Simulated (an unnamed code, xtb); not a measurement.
**Ligand exchange: CBr2Cl2 + KF → CBrCl2F + KBr**

Species: CBr2Cl2 (dibromodichloromethane) `ClC(Cl)(Br)Br`, singlet; KF, singlet; CBrCl2F (bromodichlorofluoromethane) `FC(Cl)(Cl)Br`, singlet; KBr, singlet. The partners trade Br for F: C–Br and K–F bonds give way to C–F and K–Br.

Shapes, held fixed at every level: PBE0-D4/def2-TZVP. Programs: unnamed code, xtb 6.7.1. The zero-point and thermal change to 298 K, harmonic and unscaled (PBE0-D4/def2-TZVP), is +3.6 kJ/mol.

```json
{"level": "GFN0-xTB", "kind": "semi-empirical", "ΔH(298 K) (kJ/mol)": "+28.6", "less CCSD(T)/def2-TZVPP": "+144.7", "core time (sum over the molecules)": "–"}
{"level": "PBE-D4/def2-TZVPP", "kind": "GGA", "ΔH(298 K) (kJ/mol)": "-99.6", "less CCSD(T)/def2-TZVPP": "+16.5", "core time (sum over the molecules)": "14 s"}
{"level": "PBE0/def2-SVP", "kind": "global hybrid", "ΔH(298 K) (kJ/mol)": "-154.0", "less CCSD(T)/def2-TZVPP": "-37.9", "core time (sum over the molecules)": "46 s"}
{"level": "BHLYP-D4/def2-TZVPP", "kind": "global hybrid", "ΔH(298 K) (kJ/mol)": "-127.9", "less CCSD(T)/def2-TZVPP": "-11.8", "core time (sum over the molecules)": "23 s"}
{"level": "PBE0-D4/def2-TZVPP", "kind": "global hybrid", "ΔH(298 K) (kJ/mol)": "-117.8", "less CCSD(T)/def2-TZVPP": "-1.7", "core time (sum over the molecules)": "23 s"}
{"level": "B2PLYP/def2-TZVPP", "kind": "double hybrid", "ΔH(298 K) (kJ/mol)": "-112.7", "less CCSD(T)/def2-TZVPP": "+3.4", "core time (sum over the molecules)": "36 s"}
{"level": "CCSD(T)/def2-SVP", "kind": "coupled cluster or CI", "ΔH(298 K) (kJ/mol)": "-147.1", "less CCSD(T)/def2-TZVPP": "-31.0", "core time (sum over the molecules)": "23 s"}
{"level": "CCSD/def2-TZVPP", "kind": "coupled cluster or CI", "ΔH(298 K) (kJ/mol)": "-122.7", "less CCSD(T)/def2-TZVPP": "-6.6", "core time (sum over the molecules)": "–"}
{"level": "CCSD(T)/def2-TZVPP", "kind": "coupled cluster or CI", "ΔH(298 K) (kJ/mol)": "-116.1", "less CCSD(T)/def2-TZVPP": "0.0", "core time (sum over the molecules)": "4.4 min"}
```

The highest level, CCSD(T)/def2-TZVPP, gives ΔH(298 K) = -116.1 kJ/mol; the levels span -154.0 to +28.6. They disagree on the sign: 1 of 9 are positive. GFN0-xTB strays far from the other rows. The column of differences is taken from that level and isn't an error. No measured value is set beside it here. Relativity is left out for Br. Outer-core shells of Br, K are correlated in most correlated rows, in sets that cover them unevenly. Core time is wall time times threads, on shared x86 and Arm servers, and rough.

Time and hardware: various AMD EPYC, Arm Neoverse and Intel Xeon processors (where recorded). PBE-D4/def2-TZVPP single point in the unnamed code (3 runs, 2 to 5 atoms), 0.4 to 2 s each on 2 to 4 threads; BHLYP-D4/def2-TZVPP single point in the unnamed code (3 runs, 2 to 5 atoms), 0.4 to 3.6 s each on 2 to 4 threads; PBE0-D4/def2-TZVP vibrational analysis in the unnamed code (4 runs, 2 to 5 atoms), 3.5 to 65 s each on 2 to 4 threads. This isn't a like-for-like benchmark. Some hosts were shared, so the times are rough. The unnamed code was a development build.
